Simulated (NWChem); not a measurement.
C2H6O2Si; SMILES C(O[SiH3])C=O

```xyz
11

O     -0.7619     2.3931     0.0000
C      0.3715     2.0106     0.0000
C      0.8000     0.5647     0.0000
O     -0.2853    -0.2924     0.0000
Si    -0.1959    -1.9581     0.0000
H      1.2407     2.7239     0.0000
H      1.4600     0.4282     0.8848
H      1.4600     0.4282    -0.8848
H     -1.5958    -2.4541     0.0000
H      0.5337    -2.4427     1.2138
H      0.5337    -2.4427    -1.2138
```
Atoms are numbered in this order, from 1.

Level: PBE0/def2-SVP (NWChem), optimised geometry, unscaled harmonic frequencies. 

Question: List the harmonic frequencies with IR intensities, and the thermochemistry.

Answer: 
```tsv
frequency (cm⁻¹)	IR intensity (km/mol)
34	0.8
115	4.5
134	5.9
213	0.0
246	2.2
671	4.8
697	29.5
728	51.8
735	31.0
861	9.9
933	73.1
940	76.0
953	196.9
981	281.3
1110	0.9
1242	194.3
1266	0.0
1393	30.9
1411	2.8
1453	36.3
1913	172.4
2220	149.4
2223	80.5
2287	94.4
2889	118.9
2972	61.3
3012	20.5
```

The zero-point energy comes out as 48.1 kcal/mol and the thermal correction to the enthalpy at 298.15 K (with zero-point energy) comes out as 53.0 kcal/mol. The heat capacity Cv is 21.9 cal/(mol K). The entropy at 298.15 K and 1 atm (symmetry number 1) is 83.2 cal/(mol K) and the dipole moment is 3.27 D.

Rigid rotor and harmonic oscillator; modes under 100 cm⁻¹ make the entropy uncertain.
